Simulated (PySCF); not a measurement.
B(H)2(F)(OH2) (BFH4O), SMILES BF.O (of its parts, which are bonded in the computed structure), neutral, multiplicity 1.

Coordinates come from a r2SCAN-D4/def2-TZVP optimisation.

Method: TDDFT-LC-ωPBE/def2-SVPD (PySCF 2.14.0).

Vertical excitations. The molecule is in vacuum. State labels are in the subgroup Cs.

| state | symmetry | energy (eV) | λ (nm) | f | main pairs |
|---|---|---|---|---|---|
| S1 | A" | 7.50 | 165 | 0.008 | HOMO→LUMO 86 % |
| S2 | A" | 8.62 | 144 | 0.011 | HOMO→LUMO+1 58 %, HOMO→LUMO+3 15 % |
| S3 | A' | 9.07 | 137 | 0.085 | HOMO−1→LUMO 74 % |
| S4 | A' | 9.44 | 131 | 0.008 | HOMO→LUMO+2 82 % |
| S5 | A" | 9.49 | 131 | 0.077 | HOMO→LUMO+3 46 %, HOMO→LUMO+1 32 % |
| S6 | A" | 10.11 | 123 | 0.070 | HOMO→LUMO+4 42 %, HOMO→LUMO+5 31 %, HOMO→LUMO 7 %, HOMO→LUMO+3 6 % |
| S7 | A' | 10.26 | 121 | 0.103 | HOMO−2→LUMO 57 %, HOMO−1→LUMO 14 %, HOMO−4→LUMO 10 % |
| S8 | A' | 10.75 | 115 | 0.070 | HOMO−1→LUMO+1 52 %, HOMO−1→LUMO+3 19 %, HOMO−4→LUMO 9 % |
| S9 | A" | 10.78 | 115 | 0.040 | HOMO−1→LUMO+2 70 % |
| S10 | A" | 11.02 | 113 | 0.040 | HOMO→LUMO+6 30 %, HOMO−3→LUMO 19 %, HOMO→LUMO+5 16 %, HOMO→LUMO+3 7 % |
| T1 | A" | 7.21 | 172 | 0 | HOMO→LUMO 72 %, HOMO→LUMO+4 17 % |
| T2 | A" | 8.16 | 152 | 0 | HOMO→LUMO+1 49 %, HOMO→LUMO+3 13 %, HOMO→LUMO 10 %, HOMO→LUMO+9 7 % |
| T3 | A' | 8.53 | 145 | 0 | HOMO−1→LUMO 72 % |
| T4 | A" | 9.07 | 137 | 0 | HOMO→LUMO+3 35 %, HOMO→LUMO+1 31 %, HOMO→LUMO+9 8 %, HOMO→LUMO+4 7 % |
Triplets are in the Tamm–Dancoff approximation, which puts them higher than full response would, so one can lie above its singlet here.
